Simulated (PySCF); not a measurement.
C₇H₈CuN, singlet, at a GFN2-xTB geometry (such geometries of metal compounds can be far from the true shape); CAMB3LYP/STO-3G (PySCF).

Input for PySCF:
```python
from pyscf import gto, scf, dft

mol = gto.M(
    atom='''
Cu   -0.045912   -0.021644   -0.080338
C    -1.984756   -0.606248   -0.839017
C    -1.026680   -1.564065   -1.232630
C    -0.071621   -0.917040   -2.045075
C    -0.439768    0.440779   -2.153403
C    -1.622112    0.632622   -1.407967
H    -2.878389   -0.803042   -0.270091
H    -1.062586   -2.619279   -1.017617
H     0.747334   -1.392783   -2.558870
H     0.049863    1.181604   -2.763680
H    -2.190977    1.545814   -1.349117
C     2.291909    0.906255    3.449896
N     1.544567    0.608280    2.316399
C     0.918292    0.358453    1.367239
H     2.214698    1.973152    3.666596
H     3.337242    0.645249    3.275744
H     1.910698    0.334468    4.297797
''',
    basis='sto-3g',
    charge=0,
    spin=0,
    verbose=4,
)

mf = dft.UKS(mol)
mf.xc = 'camb3lyp'
mf.kernel()
mf.analyze()
```

Problem. What does PySCF print? Leave out banner, timings and long lists.

Solution. 
```
PySCF version 2.14.0

[INPUT] verbose = 4
[INPUT] num. atoms = 17
[INPUT] num. electrons = 86
[INPUT] charge = 0
[INPUT] spin (= nelec alpha-beta = 2S) = 0
[INPUT] symmetry False subgroup None
[INPUT] Mole.unit = angstrom
[INPUT] Symbol           X                Y                Z      unit          X                Y                Z       unit  Magmom
[...]
nuclear repulsion = 649.293792237206
number of shells = 40
number of NR pGTOs = 198
number of NR cGTOs = 66
basis = sto-3g
ecp = {}

******** <class 'pyscf.dft.uks.UKS'> ********
method = UKS
initial guess = minao
damping factor = 0
level_shift factor = 0
DIIS = <class 'pyscf.scf.diis.CDIIS'>
diis_start_cycle = 1
diis_space = 8
diis_damp = 0
SCF conv_tol = 1e-09
SCF conv_tol_grad = None
SCF max_cycles = 50
direct_scf = True
direct_scf_tol = 1e-13
number electrons alpha = 43  beta = 43
XC library pyscf.dft.libxc version 7.1.2
    S. Lehtola, C. Steigemann, M. J. T. Oliveira, and M. A. L. Marques,  SoftwareX 7, 1–5 (2018)
XC functionals = camb3lyp
    T. Yanai, D. P. Tew, and N. C. Handy,  Chem. Phys. Lett. 393, 51 (2004)
radial grids:
    Treutler-Ahlrichs [JCP 102, 346 (1995); DOI:10.1063/1.469408] (M4) radial grids

becke partition: Becke, JCP 88, 2547 (1988); DOI:10.1063/1.454033
pruning grids: <function nwchem_prune>
grids dens level: 3
symmetrized grids: False
atomic radii adjust function: <function treutler_atomic_radii_adjust>
small_rho_cutoff = 0
Set gradient conv threshold to 3.16228e-05
tot grids = 211832
init E= -1941.52651545319
cycle= 1 E= -1919.12726433862  delta_E= 22.4  |g|= 4.68  |ddm|= 6.34

cycle= 2 E= -1929.26641678066  delta_E= -10.1  |g|= 2.98  |ddm|= 8.35
cycle= 3 E= -1927.7532631359  delta_E= 1.51  |g|= 5.51  |ddm|= 10.4
cycle= 4 E= -1937.44570046193  delta_E= -9.69  |g|= 2.39  |ddm|= 4.79
cycle= 5 E= -1939.47681266251  delta_E= -2.03  |g|= 2.51  |ddm|= 4.16
cycle= 6 E= -1935.51186188666  delta_E= 3.96  |g|= 3.68  |ddm|= 3.94
cycle= 7 E= -1934.62135871014  delta_E= 0.891  |g|= 4.05  |ddm|= 0.289
cycle= 8 E= -1936.49957762389  delta_E= -1.88  |g|= 3.33  |ddm|= 0.617
cycle= 9 E= -1935.97251789867  delta_E= 0.527  |g|= 3.55  |ddm|= 0.186
cycle= 10 E= -1942.54830312298  delta_E= -6.58  |g|= 1.14  |ddm|= 4.07
cycle= 11 E= -1943.10030457238  delta_E= -0.552  |g|= 1.21  |ddm|= 2.43
cycle= 12 E= -1941.63533826372  delta_E= 1.46  |g|= 2.45  |ddm|= 0.868
cycle= 13 E= -1943.21725988766  delta_E= -1.58  |g|= 1.09  |ddm|= 0.897
[...]
SCF not converged.
Total Energy =                       -1943.629589483125756
[...]
spin_pop of  11 C 2py       0.00000
spin_pop of  11 C 2pz      -0.00003
spin_pop of  12 N 1s       -0.00000
spin_pop of  12 N 2s        0.00005
spin_pop of  12 N 2px       0.00177
spin_pop of  12 N 2py      -0.00070
spin_pop of  12 N 2pz       0.00035
spin_pop of  13 C 1s       -0.00000
spin_pop of  13 C 2s        0.00000
spin_pop of  13 C 2px       0.00120
spin_pop of  13 C 2py      -0.00058
spin_pop of  13 C 2pz       0.00027
spin_pop of  14 H 1s       -0.00001
spin_pop of  15 H 1s        0.00021
spin_pop of  16 H 1s       -0.00004
 ** Mulliken Spin Density (per atom)  **
spin density of  0 Cu =     -0.00285
spin density of  1 C =      0.00017
spin density of  2 C =     -0.00024
spin density of  3 C =      0.00236
spin density of  4 C =     -0.00114
spin density of  5 C =     -0.00072
spin density of  6 H =     -0.00000
spin density of  7 H =      0.00001
spin density of  8 H =     -0.00011
spin density of  9 H =      0.00005
spin density of  10 H =      0.00003
spin density of  11 C =     -0.00010
spin density of  12 N =      0.00147
spin density of  13 C =      0.00090
spin density of  14 H =     -0.00001
spin density of  15 H =      0.00021
spin density of  16 H =     -0.00004
 ** Mulliken pop alpha/beta on meta-lowdin orthogonal AOs **
 ** Mulliken pop       alpha | beta **
In total            43.00000 | 43.00000
 ** Mulliken atomic charges   ( Nelec_alpha | Nelec_beta ) **
charge of  0Cu =      0.96468  (    14.01624     14.01908 )
charge of  1C =     -0.19067  (     3.09542      3.09525 )
charge of  2C =     -0.19132  (     3.09554      3.09578 )
charge of  3C =     -0.19204  (     3.09720      3.09484 )
charge of  4C =     -0.19134  (     3.09510      3.09624 )
charge of  5C =     -0.19069  (     3.09499      3.09570 )
charge of  6H =      0.07496  (     0.46252      0.46252 )
charge of  7H =      0.07507  (     0.46247      0.46246 )
charge of  8H =      0.07498  (     0.46245      0.46256 )
charge of  9H =      0.07507  (     0.46249      0.46244 )
charge of  10H =      0.07497  (     0.46253      0.46250 )
charge of  11C =     -0.05441  (     3.02716      3.02726 )
charge of  12N =     -0.11130  (     3.55638      3.55492 )
charge of  13C =     -0.43114  (     3.21602      3.21512 )
charge of  14H =      0.07106  (     0.46447      0.46447 )
charge of  15H =      0.07104  (     0.46458      0.46438 )
charge of  16H =      0.07107  (     0.46444      0.46448 )
Dipole moment(X, Y, Z, Debye):  0.05653,  0.04131,  0.14629
```

Convergence was not reached.
